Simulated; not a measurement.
`BCBCl` + `OCS` → `SCOBCl` + `BC`  (ligand exchange at a B–C bond)

Program: an electronic-structure code. Geometries: PBE0-D4/def2-TZVP. ΔE: electronic, gas phase. CCSD(T)/CBS adds triple-zeta CCSD(T) − MP2 to the extrapolated MP2 energy (def2 sets, frozen cores). This one scheme is used for every species. Functionals use def2-TZVPP. B3LYP here is the variant with VWN-RPA as its local correlation; programs differ in this. One conformer a species, not always the lowest.

`BCBCl`:

Z-matrix (Å, degrees):
```
C
B 1 1.549
B 1 1.554 2 108.2
H 1 1.089 2 114.0 3 128.9
H 1 1.104 2 103.3 3 -109.9
Cl 2 1.749 1 121.1 3 -111.6
H 2 1.193 1 122.5 3 66.9
H 3 1.197 1 119.8 2 -60.2
H 3 1.196 1 121.2 2 118.9
```

`OCS`:

Z-matrix (Å, degrees):
```
C
S 1 1.793
O 1 1.405 2 110.6
H 1 1.095 2 109.2 3 123.4
H 1 1.097 2 104.5 3 -120.8
H 2 1.343 1 96.4 3 -70.0
H 3 0.962 1 108.1 2 177.5
```

`SCOBCl`:

Cartesian coordinates in Å:
```
S 0.711 -1.685 -0.964
C 0.144 0.022 -0.904
O 0.276 0.616 0.370
B -0.722 0.546 1.265
Cl -0.466 1.258 2.843
H 2.017 -1.413 -0.804
H 0.713 0.631 -1.603
H -0.902 -0.010 -1.219
H -1.771 0.034 1.015
```

`BC`:

Z-matrix (Å, degrees):
```
C
B 1 1.548
H 1 1.091 2 115.2
H 1 1.105 2 103.3 3 -114.8
H 1 1.091 2 115.2 3 130.4
H 2 1.199 1 120.9 3 -157.0
H 2 1.199 1 120.9 3 26.7
```

(1) Is it downhill or uphill in electronic energy at CCSD(T)/CBS, and by how much? (Estimate.)

(2) What do these levels give: PBE-D4, PBE0-D4, PBE0, B3LYP, CCSD(T)/def2-TZVPP, MP2/def2-QZVPP? (Best estimate.)

Largest T1 diagnostic among the species: 0.013.

Answers

(1) The calculation gave: Downhill: ΔE = -124.1 kJ/mol.

(2) Computed: PBE-D4 -121.5, PBE0-D4 -121.8, PBE0 -121.4, B3LYP -131.3, CCSD(T)/def2-TZVPP -127.6, MP2/def2-QZVPP -125.2 kJ/mol.

In def2-TZVPP, CCSD(T) changes the Hartree–Fock value by +8.1 kJ/mol (the triples alone add +0.1 kJ/mol) and MP2 changes it by +8.4 kJ/mol.

Wall-clock times of runs on species here (7 to 9 atoms): PBE-D4/def2-TZVPP single point (4 runs), 1.1 to 2.9 s each on 2 to 4 threads; CCSD(T)/def2-QZVPP single point, 6.5 s on one NVIDIA H100 GPU, with 2 threads; PBE0-D4/def2-TZVP relaxation (4 runs), 11 to 43 s each on 2 to 4 threads; CCSD(T)/def2-TZVPP single point (4 runs), 7 to 93 s each on 2 to 4 threads. They ran on Arm Neoverse V1 or Intel Xeon Platinum 8488C (where recorded). Some hosts and some GPUs were shared, so the times are rough. The program was a development build.
